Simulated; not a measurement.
The numbers below are computed, except where a source is named.
Species: Sg4+. Configuration: [Hg] 5f14 6p5.5 6d2 7p0.5 (fractional occupations, a model configuration). Code: a radial shooting solver on a logarithmic mesh with Libxc functionals. Model: non-relativistic Kohn-Sham, TPSS, spin-polarised, spherical densities, point nucleus; open shells are filled with parallel spins first (spin-orbit coupling, left out, can overturn this in heavy ions); meta-GGA in the generalised Kohn-Sham scheme; relativity is left out, which matters for an element this heavy.

Radial electron density D(r) = 4 pi r^2 rho(r):

```
   r/bohr * D(r) (the largest magnitude, 202, reaches the edge; | marks zero)
  0.00089 | *
 0.001216 |  *
 0.001674 |     *
 0.002287 |         *
  0.00315 |              *
 0.004304 |                     *
 0.005926 |                             *
 0.008096 |                                   *
  0.01115 |                                     *
  0.01523 |                                   *
  0.02098 |                                   *
  0.02866 |                                           *
  0.03915 |                                                     *
  0.05392 |                                                    *
  0.07366 |                                               *
   0.1014 |                                                      *
   0.1386 |                                                *
   0.1908 |                                       *
   0.2607 |                                          *
    0.359 |                      *
   0.4905 |                *
   0.6755 |               *
   0.9228 |       *
    1.271 |   *
    1.736 | *
    2.372 *
    3.266 *
    4.462 *
    6.145 *
```

D(r) has 5 maxima, at r = 0.0108, 0.0441, 0.109, 0.243, 0.580 bohr, and minima at 0.0179, 0.0708, 0.185, 0.453 bohr, inside which lie 1.88, 11.37, 31.70, 61.92 electrons.

Cost: the calculation behind this took 0.25 s on one thread (processor not recorded).
